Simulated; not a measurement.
Results of a calculation; reference values are marked as such.
Nb18+, configuration [Ar] 3d4 4s1 (not the ground configuration).

Code: a radial shooting solver on a logarithmic mesh with Libxc functionals. Model: Dirac Kohn-Sham, PBE, spin-unpolarised, spherical densities, point nucleus; open shells are shared between the two j in proportion to 2j + 1.

Energy parts (eV):
part                       energy
total                  -99159.569
kinetic                102848.226
electron-nucleus      -225313.171
Hartree                 25968.424
exchange-correlation    -2663.048

Orbitals (lengths in bohr, moments of r in powers of bohr; <r^-3> diverges for s and p1/2; r(max) is where P^2 peaks):
orbital  occ.  eigenvalue (eV)  <r^-3>   r(max)     <r^2>      <r^4>  small-component weight
1s1/2       2        -19431.59       -  0.02349  0.001758  7.990e-06                2.23e-02
2s1/2       2        -3256.776       -   0.1331   0.02911   0.001456                4.59e-03
2p1/2       2        -3043.266       -   0.1038   0.02202  0.0009692                4.58e-03
2p3/2       4        -2946.952    2223   0.1075   0.02337   0.001077                4.44e-03
3s1/2       2        -980.3091       -   0.3813    0.1963    0.05775                1.40e-03
3p1/2       2        -901.5457       -   0.3661    0.1889    0.05578                1.36e-03
3p3/2       4        -882.8258   438.4   0.3740    0.1964    0.06007                1.32e-03
3d3/2     1.6        -751.6342   67.54   0.3069    0.1649    0.04777                1.23e-03
3d5/2     2.4        -747.7710   64.70   0.3091    0.1669    0.04882                1.22e-03
4s1/2       1        -445.1176       -   0.8384    0.8281     0.9503                5.57e-04
4p1/2       0        -415.0125       -   0.8482    0.8560      1.030                5.33e-04
4p3/2       0        -409.4770   130.4   0.8611    0.8795      1.085                5.25e-04
4d3/2       0        -361.4333   19.66   0.8607    0.9050      1.191                4.76e-04
4d5/2       0        -360.3007   18.82   0.8643    0.9115      1.207                4.73e-04
4f5/2       0        -312.5858   4.011   0.7487    0.8238      1.041                3.84e-04
4f7/2       0        -312.3404   3.980   0.7498    0.8259      1.045                3.83e-04
5s1/2       0        -255.2712       -    1.509     2.393      7.659                3.05e-04

The highest occupied level is 4s1/2 at -445.12 eV. Summed over all electrons, <r^2> = 3.248 bohr^2, which gives a Langevin (diamagnetic) susceptibility term of -2.57 x 10^-6 cm^3/mol. The density falls to 0.001 e/bohr^3 at r = 1.67 bohr.

Run on one thread of a shared host, so times are rough (AMD EPYC 7R43 64-Core Processor): 0.1 s of CPU time, 0.1 s wall, 14 iterations on 2476 mesh points.
